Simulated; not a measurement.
All-electron atom: Db3+ in [Rn] 5f14 6d2 (the NIST ground configuration). Method: non-relativistic Kohn-Sham, PBE, spin-polarised, spherical densities, point nucleus; open shells are filled with parallel spins first (spin-orbit coupling, left out, can overturn this in heavy ions); relativity is left out, which matters for an element this heavy; computed with a radial shooting solver on a logarithmic mesh with Libxc functionals.

Local quantities along the radius. ELF = 1/(1 + alpha^2) is the electron localisation function; alpha = (tau - tau_W)/tau_unif compares the Pauli kinetic energy density with that of the uniform gas (summed over spins).

```
   r/bohr * ELF (the largest magnitude, 0.999, reaches the edge; | marks zero)
0.0006468 |                                                      *
0.0008766 |                                                      *
 0.001179 |                                                      *
 0.001597 |                                                      *
 0.002165 |                                                      *
 0.002934 |                                                      *
 0.003976 |                                                      *
 0.005345 |                                                      *
 0.007245 |                                                     *
 0.009818 |                                                 *
  0.01331 |                                    *
  0.01803 |                    *
  0.02444 |                    *
  0.03286 |                                 *
  0.04453 |                                     *
  0.06036 |                         *
   0.0818 |                       *
   0.1109 |                                   *
    0.149 |                          *
    0.202 |                      *
   0.2738 |                                      *
    0.371 |                     *
   0.5028 |                       *
    0.676 |                                     *
   0.9162 |                       *
    1.242 |                        *
    1.683 |                                 *
    2.281 |                   *
    3.066 |   *
    4.156 *
    5.632 *
```

On this mesh the ELF has minima near r = 0.021, 0.070, 0.17, 0.43, 1.1 bohr, which separate the shells, and maxima near 0.038 (0.69), 0.11 (0.65), 0.27 (0.71), 0.68 (0.70), 1.7 (0.61).

Time and hardware: the calculation behind this needed 0.37 s (wall time) on one thread of Arm Neoverse N1. The host was shared with other jobs.
